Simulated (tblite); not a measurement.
C₆H₇FSi.
SMILES: `C1[SiH2]C(C#CCF)=C1`

Calculated harmonic vibrations of the isolated species, GFN2-xTB (tblite), most abundant isotopes, no scaling. This tight-binding method is rough: wavenumbers can miss measured ones by several per cent, in bad cases by 10 to 20. Modes of hydrogen on silicon can be 10 to 20 % off.

Harmonic wavenumbers (cm⁻¹): 27.4, 65.3, 100.2, 159.2, 208.9, 264.3, 363.6, 394.0, 440.1, 444.5, 524.4, 536.0, 605.5, 623.4, 710.0, 740.9, 765.7, 801.8, 923.7, 946.0, 987.6, 1015.1, 1051.7, 1175.7, 1190.6, 1199.8, 1255.3, 1303.3, 1407.9, 1464.7, 1620.9, 2277.9, 2283.5, 2330.2, 2897.9, 2911.0, 2965.1, 2988.0, 3062.7.

A = 4986, B = 648.8, C = 582.2 MHz; mass 126.030 u (most abundant isotopes); point group Cs, symmetry number 1.

**Question.** Zero-point energy?

**Answer.** Half the sum of the wavenumbers: 22517 cm⁻¹ = 64.38 kcal/mol.

**Question.** What is S at 200 K and 1 bar for an ideal gas of classical rigid rotors and harmonic oscillators?

**Answer.** Translation 38.45, rotation 28.33, vibration 18.33: S = 85.1 cal/(mol K).

**Question.** And Cp and H(200 K) − H(0)?

**Answer.** Cp = 26.64 cal/(mol K), of which vibrations give 18.69 (their classical limit is 39 R = 77.5); H(200 K) − H(0) = 3.48 kcal/mol without the zero-point energy, 1.89 from vibrations.

**Question.** What must be added to the electronic energy to get the Gibbs energy at 200 K and 1 bar?

**Answer.** ZPE + [H(200 K) − H(0)] − T·S = 64.38 + 3.48 − 17.02 = 50.84 kcal/mol.

**Question.** Blend soft modes into free rotors: weight 1/[1 + (100 cm⁻¹/ν̃)⁴] for the oscillator and the rest for a rotor with moment μB/(μ + B), μ = h/(8π²ν), B = 10⁻⁴⁴ kg m². What vibrational entropy results?

**Answer.** 16.28 cal/(mol K) in place of 18.33, which changes −T·S at 200 K by +0.41 kcal/mol.

**Question.** How do the functions run with temperature in this model?

**Answer.** 
```tsv
T (K)	S (cal/(mol K))	Cp (cal/(mol K))	H − H(0) (kcal/mol)	G − H(0) (kcal/mol)	ln q(vib)
150	78.2	21.9	2.26	-9.46	3.29
250	91.6	31.3	4.92	-17.97	5.66
298.15	97.4	35.6	6.54	-22.52	6.80
400	109.0	43.5	10.58	-33.04	9.19
600	129.0	54.8	20.49	-56.90	13.72
900	153.4	65.3	38.63	-99.39	19.95
```

q(vib) and H(0) count from the zero-point level.

Hindered rotation and anharmonicity are outside this model.

Timing: the GFN2-xTB harmonic vibrations run behind this (15 atoms in its input) took 0.81 s of wall time on one thread of Arm Neoverse N1. The host was shared with other jobs.
